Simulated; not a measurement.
Correlation energies from several functionals, in hartree. Species: Am [Rn] 5f7 7s2; Rh4+ [Kr] 4d5. All-electron calculation, non-relativistic Kohn-Sham, PBE, spin-polarised, spherical densities, point nucleus. Program: a radial shooting solver on a logarithmic mesh with Libxc functionals. Every spin shell is full or empty, so the densities are truly spherical. Functionals are evaluated on that one density, not self-consistently.

functional,Am,Rh4+
PW92,-10.017,-3.9656
PZ,-10.021,-3.9569
PBE,-5.9723,-2.1588
LYP,-5.1573,-2.0686
P86,-6.7025,-2.4459
PW91,-6.3962,-2.3433
TPSS,-5.9702,-2.1607
revTPSS,-6.0185,-2.1854
SCAN,-6.0411,-2.1415
Tao-Mo,-5.8558,-2.0786

Cost: of two timed runs behind this, the shorter needed 0.27 s of wall time and the longer 0.48 s, on one thread (processor not recorded).
